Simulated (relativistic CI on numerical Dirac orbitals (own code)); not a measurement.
Electric-dipole transitions in Mc37+

Computed by Dirac-Coulomb-Breit CI, orbitals from a KLI potential per configuration, a model potential for QED, unscaled Slater integrals (own radial code, finite nucleus).

Configuration list (outside the closed core [Kr] 4d10 4f14): 5s²5p⁶5d¹⁰, 5s²5p⁶5d⁹5f, 5s²5p⁶5d⁹6s, 5s²5p⁶5d⁹5g, 5s²5p⁵5d¹⁰5f, 5s²5p⁶5d⁹6p, 5s²5p⁵5d¹⁰5g, 5s5p⁶5d¹⁰5f, 5s²5p⁶5d⁹6d, 5s²5p⁵5d¹⁰6s, 5s5p⁶5d¹⁰5g, 5s²5p⁶5d⁹6f, 5s²5p⁶5d⁹7s, 5s²5p⁵5d¹⁰6p, 5s²5p⁶5d⁹7p, 5s²5p⁶5d⁹6g, 5p⁶5d¹⁰5f², 5p⁶5d⁹5f³, 5p⁶5d⁹5f²6s, 5p⁶5d⁹5f²5g, 5p⁵5d¹⁰5f³, 5p⁶5d⁹5f²6p, 5p⁵5d¹⁰5f²5g. Double excitations out of closed p, d and f shells are left out; levels of such configurations are missing from the list, as are those of other unlisted configurations, and high levels can miss mixing partners. These lack a partner that the ground configuration has and come out too high: 5s²5p⁶5d⁹6d, 5s²5p⁵5d¹⁰6s, 5s²5p⁶5d⁹6f, 5s²5p⁶5d⁹7s, 5s²5p⁵5d¹⁰6p.

```csv
λ vac (Å),Lower,Upper,A (s⁻¹),log gf,S velocity/length
24.865,5s²5p⁶5d¹⁰ ¹S0 [1],5s²5p⁵5d¹⁰6s ¹P°1 [59],5.48e+12,0.18,0.81
25.825,5s²5p⁶5d⁹5f ³D°2 [19],5s²5p⁵5d¹⁰5f ³D3 [134],5.45e+12,0.58,0.88
25.928,5s²5p⁶5d⁹5f ³H°5 [20],5s²5p⁵5d¹⁰5f ³G4 [136],7.97e+12,0.86,0.98
25.930,5s²5p⁶5d⁹5f ³H°4 [14],5s²5p⁵5d¹⁰5f ³G3 [128],8.43e+12,0.77,0.99
28.542,5s²5p⁶5d¹⁰ ¹S0 [1],5s²5p⁶5d⁹6p ¹P°1 [32],3.72e+12,0.13,0.92
34.046,5s²5p⁶5d¹⁰ ¹S0 [1],5s²5p⁶5d⁹6p ³D°1 [29],3.75e+12,0.29,0.82
40.857,5s²5p⁶5d⁹5f ³H°5 [4],5s²5p⁶5d⁹6d ³G4 [69],7.72e+11,0.24,0.90
41.736,5s²5p⁶5d¹⁰ ¹S0 [1],5s²5p⁶5d⁹5f ¹P°1 [23],1.24e+13,0.99,0.66
48.444,5s²5p⁶5d⁹5f ³P°0 [2],5s²5p⁶5d⁹5g ³D1 [47],1.49e+12,0.20,0.79
49.021,5s²5p⁶5d⁹5f ³P°1 [3],5s²5p⁶5d⁹5g ³D1 [47],2.03e+12,0.34,0.80
49.617,5s²5p⁶5d⁹5f ³D°2 [5],5s²5p⁶5d⁹5g ³F2 [49],1.03e+12,0.28,0.82
49.768,5s²5p⁶5d⁹5f ³D°2 [5],5s²5p⁶5d⁹5g ³G3 [48],1.10e+12,0.46,0.86
50.249,5s²5p⁶5d⁹5f ³F°3 [6],5s²5p⁶5d⁹5g ³G3 [48],1.31e+12,0.54,0.83
50.347,5s²5p⁶5d⁹5f ³G°4 [7],5s²5p⁶5d⁹5g ³G3 [48],7.81e+11,0.32,0.87
50.426,5s²5p⁶5d⁹5f ³F°3 [6],5s²5p⁶5d⁹5g ¹G4 [45],1.00e+12,0.54,0.91
50.426,5s²5p⁶5d⁹5f ¹D°2 [9],5s²5p⁵5d¹⁰5f ¹D2 [53],1.31e+12,0.40,0.81
50.484,5s²5p⁶5d⁹5f ¹D°2 [9],5s²5p⁵5d¹⁰5f ¹F3 [52],1.55e+12,0.62,0.81
50.524,5s²5p⁶5d⁹5f ³G°4 [7],5s²5p⁶5d⁹5g ¹G4 [45],6.95e+11,0.38,0.83
50.945,5s²5p⁶5d⁹5f ³H°6 [8],5s²5p⁵5d¹⁰5f ³G5 [50],8.49e+11,0.56,0.92
51.092,5s²5p⁶5d⁹5f ³G°4 [7],5s²5p⁶5d⁹5g ¹H5 [43],1.29e+12,0.75,0.96
51.132,5s²5p⁶5d⁹5f ³H°4 [14],5s²5p⁶5d⁹5g ³I5 [60],1.68e+12,0.86,0.98
51.230,5s²5p⁶5d⁹5f ³H°5 [4],5s²5p⁶5d⁹5g ³I6 [40],1.64e+12,0.92,1.00
51.251,5s²5p⁶5d⁹5f ³F°4 [10],5s²5p⁵5d¹⁰5f ³F4 [51],1.18e+12,0.62,0.82
51.599,5s²5p⁶5d⁹5f ³G°5 [11],5s²5p⁵5d¹⁰5f ³F4 [51],9.58e+11,0.54,0.90
51.733,5s²5p⁶5d⁹5f ³D°3 [12],5s²5p⁵5d¹⁰5f ¹F3 [52],1.30e+12,0.56,0.85
51.813,5s²5p⁶5d⁹5f ³D°3 [12],5s²5p⁵5d¹⁰5f ³F4 [51],1.02e+12,0.57,0.85
51.889,5s²5p⁶5d⁹5f ³F°4 [10],5s²5p⁵5d¹⁰5f ³G5 [50],1.04e+12,0.66,0.87
52.245,5s²5p⁶5d⁹5f ³G°5 [11],5s²5p⁵5d¹⁰5f ³G5 [50],7.10e+11,0.50,0.83
52.402,5s²5p⁶5d⁹6s ³D3 [15],5s²5p⁵5d¹⁰6s ³P°2 [58],2.17e+12,0.65,0.86
52.509,5s²5p⁶5d⁹6p ³F°4 [30],5s²5p⁵5d¹⁰6p ³D3 [102],2.00e+12,0.76,0.79
52.516,5s²5p⁶5d⁹5g ³I6 [40],5s²5p⁵5d¹⁰5g ³H°5 [116],1.50e+12,0.83,0.79
52.577,5s²5p⁶5d⁹5g ³I7 [41],5s²5p⁵5d¹⁰5g ³H°6 [118],1.65e+12,0.95,0.77
53.130,5s²5p⁶5d⁹5f ³G°4 [22],5s²5p⁶5d⁹5g ³H5 [66],1.51e+12,0.85,0.93
53.204,5s²5p⁶5d⁹5f ³H°6 [8],5s²5p⁶5d⁹5g ³I7 [41],1.53e+12,0.99,1.01
53.259,5s²5p⁶5d⁹5f ³H°5 [4],5s²5p⁵5d¹⁰5f ³G4 [37],1.13e+12,0.63,0.97
53.299,5s²5p⁶5d⁹5f ³G°5 [11],5s²5p⁶5d⁹5g ³H6 [44],1.41e+12,0.89,0.96
53.326,5s²5p⁶5d⁹5f ³H°5 [20],5s²5p⁶5d⁹5g ³I6 [62],1.56e+12,0.94,0.98
54.078,5s²5p⁶5d⁹5f ³H°6 [8],5s²5p⁵5d¹⁰5f ³G5 [39],7.20e+11,0.54,1.01
61.220,5s²5p⁶5d⁹6p ³F°2 [28],5s²5p⁶5d⁹6d ³G3 [80],1.46e+12,0.76,0.98
61.435,5s²5p⁶5d⁹6p ³F°3 [27],5s²5p⁶5d⁹6d ³G4 [69],1.46e+12,0.87,0.98
71.250,5s²5p⁶5d⁹6s ³D3 [15],5s²5p⁶5d⁹6p ³F°4 [30],8.85e+11,0.78,1.03
71.345,5s²5p⁶5d⁹6s ³D2 [25],5s²5p⁶5d⁹6p ³F°3 [56],8.92e+11,0.68,1.01
112.40,5s²5p⁶5d⁹6d ³G5 [73],5s²5p⁶5d⁹6f ³H°6 [94],4.84e+11,1.08,0.97
118.49,5s²5p⁶5d⁹6p ³F°4 [30],5s²5p⁶5d⁹6d ³G5 [73],3.41e+11,0.90,0.97
120.13,5s²5p⁶5d⁹6f ³H°6 [94],5s²5p⁶5d⁹6g ³I7 [139],4.59e+11,1.17,1.00
```

Terms are leading LS components. Brackets give the number of a level in order of energy, since labels repeat. The list gives strong lines, with weight on those to low levels, among the lowest 177 of 4108 levels, so that lines to higher ones, which can be the strongest, are missing. Levels whose partners in the same complex of configurations lie outside the list can be far off, and so can their lines. Rates are taken at the computed energies, electric ones in the length gauge. A velocity-to-length ratio far from 1 marks an uncertain rate.

At this charge energies of transitions that change n are usually good to better than 1 %, and those within a shell (Δn = 0) to a few per cent.

LS names give the leading component of a level, which can be under half, so a name can repeat, a term be missing and a line seem to break the LS rules.

Time and hardware: the run behind this needed 5.3 s of wall time on one thread of Arm Neoverse V1. The host was shared with other jobs, which can slow a run.
